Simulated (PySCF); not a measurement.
# What settings do to a single point of [Ac(H2O)]3+

The sound run of [Ac(H2O)]3+ (singlet) uses PySCF 2.14.0, RKS TPSS, Ac Stuttgart RSC 1997 with ECP60, O def2-SVP, H def2-SVP; non-relativistic Hamiltonian with scalar-relativistic core potentials where named; density fitting; no spin-orbit coupling, grid (50, 194), threshold 1e-8 Eh and 55 cycles, at the relaxed geometry:

```xyz
4

Ac    0.0000    0.0000   -0.0636
O     0.0000    0.0000    2.3417
H     0.7819    0.0000    2.9726
H    -0.7819    0.0000    2.9726
```

There Ac1 has a Mulliken charge of 2.57 e and the dipole about the centre of mass is 3.74 D. Each run below changes one thing and starts from free metal ions and neutral atoms unless it says otherwise; with 55 cycles, smearing, a level shift and second-order steps follow where DIIS fails, and their cycles count. Energy shifts count from the sound run. On f atoms grids over 110 angular points are at least (60, 302).

| change | outcome | cycles | energy shift (eV) | largest force component (eV/Å) | charge on Ac1 (e) | dipole about the centre of mass (D) |
| --- | --- | --- | --- | --- | --- | --- |
| start from a density of up to 30 smeared cycles (not counted) | converged | 6 | 0.0000 | 0.00 | 2.57 | 3.74 |

Question: One further run converged with energy shift (eV) 66.06, largest force component (eV/Å) 9.93, charge on Ac1 (e) 2.57, dipole about the centre of mass (D) 4.02. Which change was it?
A. spin (2S) set to 1, limit 96 cycles
B. grid (10, 14)
C. all coordinates × 1.12

Answer: B.

Question: And the other changes listed?

Answer: 
| change | outcome | cycles | energy shift (eV) | largest force component (eV/Å) | charge on Ac1 (e) | dipole about the centre of mass (D) |
| --- | --- | --- | --- | --- | --- | --- |
| all coordinates × 1.12 | converged | 20 | 0.80 | 2.79 | 2.60 | 3.73 |
| spin (2S) set to 1, limit 96 cycles | refused | – | – | – | – | – |

Unsound on purpose, so not properties of the compound: grid (10, 14).

Forces carry noise of the integration grid, about 0.01 to 0.03 eV/Å.

No frequency check is given that shows the relaxed geometry to be a minimum.

Time and hardware: 5 of the runs behind this (PySCF; inputs of 4 atoms) took 5.4 to 48 s of wall time each (median 20 s), on 2 threads of Intel Xeon 6975P-C (Granite Rapids). The hosts were shared, so the times are rough.
